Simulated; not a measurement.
Species: SiH₃Cl, charge 1, doublet. SiH3Cl+ (parent SMILES Cl[SiH3], doublet).
B3LYP-D3(BJ)/def2-TZVP minimum from the program:
```xyz
5

Si    -0.9588    -0.3094     0.0268
Cl     1.0190     0.2811    -0.0170
H     -1.3334    -1.1399    -1.1235
H     -1.1064     1.2263    -0.3516
H     -1.4589    -0.5330     1.3882
```
Charge +1, spin multiplicity 2.

Total energies in aug-cc-pV(D+d)Z, 13 correlated electrons, 10 frozen orbitals. Open shells are spin-unrestricted; no spin-orbit coupling. Cores are frozen in correlated methods. No relativity. The spin of H3ClSi+ (parent SMILES [SiH3]Cl, doublet) was assumed, and the state is the lowest solution found for it.

| method | program | energy (Eh) | minus CCSDT(Q) (mEh) |
|---|---|---|---|
| HF | unnamed code | -749.83906 | 289.07 |
| MP2 | unnamed code | -750.07600 | 52.13 |
| CCSD | unnamed code | -750.11772 | 10.42 |
| CCSD(T) | unnamed code | -750.12617 | 1.96 |
| CCSDT(Q) | unnamed code | -750.12813 | 0.00 |

Rough core times of the program's runs on a shared machine: CCSD(T) 50 s, CCSDT(Q) 20 min.
